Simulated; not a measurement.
Results of a calculation; reference values are marked as such.
Db IV, 102 electrons, occupied as [Rn] 5f14 6d2. Level of theory: Dirac Kohn-Sham, PBEsol, spin-unpolarised, spherical densities, finite nucleus; open shells fill j = l - 1/2 first; Fermi nuclear charge, rms radius 5.96 fm (estimated from 0.836 A^(1/3) + 0.57 fm) (a radial shooting solver on a logarithmic mesh with Libxc functionals).

Spin-orbit splittings of the eigenvalues, e(l+1/2) - e(l-1/2), with zeta = 2 splitting/(2l+1) and mean radii in bohr:

2p: occ. 6; splitting (eV) 7568; zeta (eV) 5045; <r> j=l-1/2 0.03593; <r> j=l+1/2 0.04810
3p: occ. 6; splitting (eV) 1802; zeta (eV) 1202; <r> j=l-1/2 0.1111; <r> j=l+1/2 0.1328
3d: occ. 10; splitting (eV) 331.9; zeta (eV) 132.7; <r> j=l-1/2 0.1136; <r> j=l+1/2 0.1197
4p: occ. 6; splitting (eV) 499.9; zeta (eV) 333.3; <r> j=l-1/2 0.2532; <r> j=l+1/2 0.2938
4d: occ. 10; splitting (eV) 85.88; zeta (eV) 34.35; <r> j=l-1/2 0.2862; <r> j=l+1/2 0.2975
4f: occ. 14; splitting (eV) 24.53; zeta (eV) 7.008; <r> j=l-1/2 0.2782; <r> j=l+1/2 0.2835
5p: occ. 6; splitting (eV) 135.4; zeta (eV) 90.29; <r> j=l-1/2 0.5283; <r> j=l+1/2 0.6119
5d: occ. 10; splitting (eV) 19.73; zeta (eV) 7.891; <r> j=l-1/2 0.6598; <r> j=l+1/2 0.6872
5f: occ. 14; splitting (eV) 3.344; zeta (eV) 0.9555; <r> j=l-1/2 0.8860; <r> j=l+1/2 0.9118
6p: occ. 6; splitting (eV) 22.95; zeta (eV) 15.30; <r> j=l-1/2 1.216; <r> j=l+1/2 1.469
6d: occ. 2; splitting (eV) 1.652; zeta (eV) 0.6609; <r> j=l-1/2 2.007; <r> j=l+1/2 2.113

Timing: the calculation behind this took 0.29 s of wall time on one thread (processor not recorded).
